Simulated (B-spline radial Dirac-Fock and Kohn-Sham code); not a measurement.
Two-hole binding energies of Lr³⁺

System: the Lr³⁺ ion, configuration [Rn] 5f14, inside a Watson sphere of charge -3 and radius 1.8 Å (a model of the Madelung potential; inside it an electron's potential energy is raised by 24.0 eV).

Input of the calculation (task.json; shells as n, l, electrons):

```json
{"items": [{
  "Z": 103,
  "q": 3,
  "cfg": [[1, 0, 2], [2, 0, 2], [2, 1, 6], [3, 0, 2], [3, 1, 6], [3, 2, 10], [4, 0, 2], [4, 1, 6], [4, 2, 10], [4, 3, 14], [5, 0, 2], [5, 1, 6], [5, 2, 10], [5, 3, 14], [6, 0, 2], [6, 1, 6]],
  "A": 266,
  "rrms": 5.9465,
  "watson": [-3, 1.8],
  "do": ["binding", "quiet", "double"]
}]}
```

Run with: `python xray_run.py task.json out`

Level of theory: Dirac-Fock (average of configuration) total-energy differences with a finite nucleus, the Breit interaction including its frequency dependence, and self-energy and vacuum-polarisation corrections; a radial B-spline solver. U is the two-hole binding energy less the two single-hole energies, the effective repulsion of the holes after relaxation. Each two-hole energy is an average over J within one jj subconfiguration.

```csv
holes,E(a) (eV),E(b) (eV),E(ab) (eV),U (eV)
1s⁻¹ 2p3/2⁻¹,152965.5,22366.1,175850.1,518.5
2s⁻¹ 2p1/2⁻¹,30100.3,29111.1,59601.1,389.6
2s⁻¹ 3p1/2⁻¹,30100.3,7489.7,37763.0,173.0
2s⁻¹ 3d5/2⁻¹,30100.3,4887.6,?,?
2p1/2⁻¹ 3d5/2⁻¹,29111.1,4887.6,34153.6,154.9
2p3/2⁻¹ 3s⁻¹,22366.1,7942.8,30462.1,153.2
2p3/2⁻¹ 3p1/2⁻¹,22366.1,7489.7,30025.8,169.9
2p3/2⁻¹ 3d3/2⁻¹,22366.1,5186.5,27715.9,163.2
3p1/2⁻¹ 3p3/2⁻¹,7489.7,5878.5,13472.3,104.1
3d3/2⁻²,5186.5,5186.5,10492.8,119.8
4d5/2⁻²,1125.3,1125.3,2291.6,41.0
4f7/2⁻²,666.8,666.8,1377.6,43.9
5p1/2⁻²,437.3,437.3,901.2,26.5
5d3/2⁻²,187.7,187.7,397.3,21.8
```

Task: Give the missing two-hole energy and U.

Result: E(ab) = 35138.9 eV and U = 151.0 eV.
